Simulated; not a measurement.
Reaction (ligand exchange at the Si–S bond): `[SiH3]S[SiH2]Cl` + `NCN` → `NCN[SiH3]` + `S[SiH2]Cl`

Gas-phase electronic energies from the program, PBE0-D4/def2-TZVP geometries. CBS: MP2 limit from def2 TZ/QZ plus the TZ coupled-cluster correction, frozen cores. Functionals use def2-TZVPP. B3LYP here is the variant with VWN-RPA as its local correlation; programs differ in this. One conformer a species, not always the lowest.

```json
{"level": "B3LYP-D4", "ΔE (kcal/mol)": "3.8"}
{"level": "PBE", "ΔE (kcal/mol)": "5.2"}
{"level": "HF/def2-QZVPP", "ΔE (kcal/mol)": "1.3"}
{"level": "MP2/CBS(def2)", "ΔE (kcal/mol)": "5.2"}
```

Q: What does CCSD(T)/CBS give? (An estimate is asked.)

A: Computed: +4.5 kcal/mol. The listed levels differ from it by -0.7, 0.7, -3.2, 0.7 kcal/mol.

Largest T1 diagnostic among the species: 0.011.

The D4 term adds +1.2 kcal/mol with B3LYP and +0.6 kcal/mol with PBE0; it sums over pairs of atoms, weighted by their polarisabilities, and B3LYP, whose exchange is more repulsive, gets the larger term. In def2-TZVPP, CCSD(T) changes the Hartree–Fock value by +2.3 kcal/mol (the triples alone add +0.6 kcal/mol) and MP2 changes it by +2.9 kcal/mol.

CCSD(T)/CBS has its own doubt, a few kJ/mol and more with outer-core shells, so smaller differences from it don't rank the levels.

Wall times of runs on species here (6 to 12 atoms): PBE0-D4/def2-TZVPP single point (4 runs), 1.9 to 4.8 s each; MP2/def2-QZVPP single point (4 runs), 8 to 29 s each; PBE0-D4/def2-TZVP relaxation (4 runs), 14 to 40 s each; CCSD(T)/def2-TZVPP single point (4 runs), 13 to 98 s each. They ran on 2 to 4 threads of Arm Neoverse V1 or Arm Neoverse V2 (where recorded). Some hosts were shared, and the program was a development build.
